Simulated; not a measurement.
Excited configurations of Bk14+: one electron is placed in a higher orbital outside [Hg] 5f2. The ground configuration is [Hg] 5f2 6p1. Method: Dirac Kohn-Sham, PBEsol, spin-unpolarised, spherical densities, point nucleus; open shells are shared between the two j in proportion to 2j + 1; computed with a radial shooting solver on a logarithmic mesh with Libxc functionals. Excitation = E - E(ground); binding = E(ion) - E, where the ion is the core of charge +15; n* = 15/sqrt(2 binding) in atomic units. These energies are relativistic, and a one-electron ion of charge +15 with no core already has n* below n in this formula (Dirac formula, point nucleus, mean over j: 6d 5.998, 6f 5.999, 7s 6.995, 7p 6.997, 7d 6.998, 7f 6.999). The quantum defect is therefore taken as that value minus n*, so that it holds no relativistic shift of the bare ion. Eigenvalue and <r> are those of j = l + 1/2.

6d: excitation (eV) 50.436; binding (eV) 187.81; quantum defect 1.961; eigenvalue (eV) -178.98; <r> (bohr) 1.514
6f: excitation (eV) 98.077; binding (eV) 140.17; quantum defect 1.326; eigenvalue (eV) -133.99; <r> (bohr) 1.831
7s: excitation (eV) 76.944; binding (eV) 161.30; quantum defect 2.638; eigenvalue (eV) -156.06; <r> (bohr) 1.940
7p: excitation (eV) 96.117; binding (eV) 142.13; quantum defect 2.356; eigenvalue (eV) -134.24; <r> (bohr) 2.192
7d: excitation (eV) 119.73; binding (eV) 118.52; quantum defect 1.916; eigenvalue (eV) -113.90; <r> (bohr) 2.463
7f: excitation (eV) 143.63; binding (eV) 94.613; quantum defect 1.311; eigenvalue (eV) -91.142; <r> (bohr) 2.894

The Delta-SCF ionisation energy is 238.25 eV (NIST Atomic Spectra Database: 259 eV, theoretical). Self-interaction in the functional shifts the binding energies and quantum defects, so they are the method's values and not measured ones. Spin polarisation and multiplet splitting are left out, so open shells lie too high by an amount that depends on their filling. Sharing an open shell by 2j + 1 raises it above the true ground level by a part of the spin-orbit splitting, which enters the differences from NIST.

Beside tabulated values, note that spin-unpolarised runs miss the spin-polarisation part of the exchange energy of open shells.

Timing: 8 timed runs behind this needed 0.26 to 0.29 s of wall time each (median 0.28 s), on one thread (processor not recorded).
